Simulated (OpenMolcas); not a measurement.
## Levels of Th²⁺ by method

```yaml
Program: OpenMolcas
Basis: ANO-RCC-VTZP [9s8p6d4f2g1h]
Scalar_Hamiltonian: DKH2, point nucleus
Active_space: 2 electrons in 12 orbitals (RAS2 5f; RAS3 6d, at most 1 electron)
State_averaging: 2S+1 = 3 odd, 35 roots; 2S+1 = 1 odd, 35 roots; 2S+1 = 3 even, 21 roots; 2S+1 = 1 even, 28 roots
Spin-orbit_coupling: state interaction with AMFI integrals over the reference wave functions, term energies averaged over their components
```

Methods on the same reference wave functions:
A. RASSCF
B. SS-RASPT2, IPEA 0.25 Eh, imaginary shift 0.1 Eh (closed shells correlated: 6s 6p)

Energies in cm-1 above 5f 6d 3F* 2.

```
             Level      A      B
5f 6d 3F* 2 [70 %]    0.0    0.0
       5f 6d 3H* 5    642   3040
       5f 6d 3F* 3   2215   2750
       5f 6d 3H* 6   4099   6530
       5f 6d 3F* 4   5004   5610
5f 6d 1D* 2 [66 %]   7166   5100
       5f 6d 3G* 3   8281   5580
       5f 6d 3G* 4  11141   8440
       5f 6d 3D* 1  11299   8540
       5f 6d 3D* 2  12512   9850
5f 6d 3D* 3 [67 %]  12932  10240
       5f 6d 3G* 5  13611  10780
       5f 6d 3P* 1  14726  12280
       5f 6d 3P* 0  14874  12510
       5f 6d 3P* 2  15422  12970
5f 6d 1F* 3 [65 %]  16965  14300
       5f 6d 1P* 1  24749  21280
       5f 6d 1H* 5  25455  20020
           5f2 3H4  27541  24040
           5f2 3H5  29591  26140
           5f2 3F2  30704  26220
           5f2 3H6  31592  28090
           5f2 3F3  32108  27760
           5f2 1D2  38518  32120
```

A puts 5f 6d 3H* 4 lowest. B puts 5f 6d 3H* 4 [54 %] lowest.

From A to B the spin-free energies of the other terms of 5f 6d shown, above 3F*, scale by factors of 0.14 to 0.80.

The lowest spin-free term lies below A's lowest term by 0.225 hartree in B.

CASPT2 does not keep the components of a term degenerate, so their means are used; among the terms shown or strongly mixed into the levels shown the widest spread is 870 cm-1 (5f 6d 1F*, B). Over all roots computed the reference weight is 0.88 to 0.94 in B; the roots of lowest weight are the least certain, and an intruder state may touch them. Without dynamic correlation excited terms often stand tens of per cent too high (terms of higher spin than the ground term too low), and those without a measured partner can miss by more than the paired ones (holds for A). Without dynamic correlation the f → d energies are rough (holds for A). The CASPT2 spread within a term exceeds the gap to the next term for 5f 6d 3F* and 5f 6d 3H*, 5f 6d 3P* and 5f 6d 1F*, so the order of their levels is uncertain, and so are names and mixing where such terms share a J (holds for B). Levels of configurations outside the active space are missing. Levels that lie high or do not pair safely by name in every column are left out.

A share in square brackets marks a mixed level and gives the weight of the term that names it, the lowest over the columns. * marks odd parity.

Cost: of two timed runs behind this, the shorter took 37 s of wall time and the longer 12 min, on one thread of Arm Neoverse V2. Launch command: `OMP_NUM_THREADS=1 MOLCAS_MEM=2252 MOLCAS_PROJECT=a pymolcas a.inp > a.log`. The hosts were shared with other jobs.
